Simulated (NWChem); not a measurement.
```
         SMILES  formula  geometry optimised at
-  ------------  -------  ---------------------
A  [AlH2][SiH3]   AlSiH5          PBE0/def2-SVP
B  [SiH3][BiH2]   SiBiH5          PBE0/def2-SVP
C  [Br][Be][OH]   BeHOBr          PBE0/def2-SVP
D   [OH][Be][I]    BeHOI          PBE0/def2-SVP
```

### Question
Rank by vertical ionisation energy (ΔSCF), lowest first, as NWChem gives it at CAM-B3LYP/def2-SVP; def2 core potentials past Kr. Flexible species stand in one conformer each, which need not be the lowest.

### Answer
B (9.34 eV), A (9.85 eV), D (10.09 eV), C (11.09 eV)
